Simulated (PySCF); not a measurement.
Ionising SnAt

UHF-CCSD(T); basis Sn def2-SVP with ECP28, At def2-SVP with ECP60; scalar-relativistic core potentials; PySCF 2.14. Neutral (UHF): doublet (π ↑), Re = 2.852 Å, ωe = 167 cm⁻¹, De = 2.41 eV.

SnAt⁺ (RHF): singlet (closed shell), Re = 2.719 Å, ωe = 205 cm⁻¹. The energies at the minima are -474.94659 hartree for SnAt and -474.70707 for SnAt⁺.

(1) Work out the adiabatic ionisation energy, without and with harmonic zero-point energies (1 hartree = 27.2114 eV, 1 eV = 8065.5 cm⁻¹), and the change of the bond length.

Correlated steps freeze 8 core orbitals. Correlated levels converge slowly with the basis: in double zeta they bind strong bonds too weakly, by up to about 1 eV, and carry superposition errors of some tenths. Spin–orbit coupling is left out, which matters for elements this heavy, above all for dissociation energies. States were picked by a PBE0 search and need not be the measured ground states.

Neutral and ion stand on different kinds of reference determinant, which adds to the error of the difference.

Answers

(1) At CCSD(T): 0.23952 hartree = 6.518 eV between the minima; the zero-point term (205.0 − 167.0)/2 cm⁻¹ = +0.002 eV makes it 6.520 eV. Re changes by -13.3 pm against the neutral. The electron leaves a π orbital, and the shorter bond of the ion fits an antibonding orbital, or a change in how ionic the bond is.
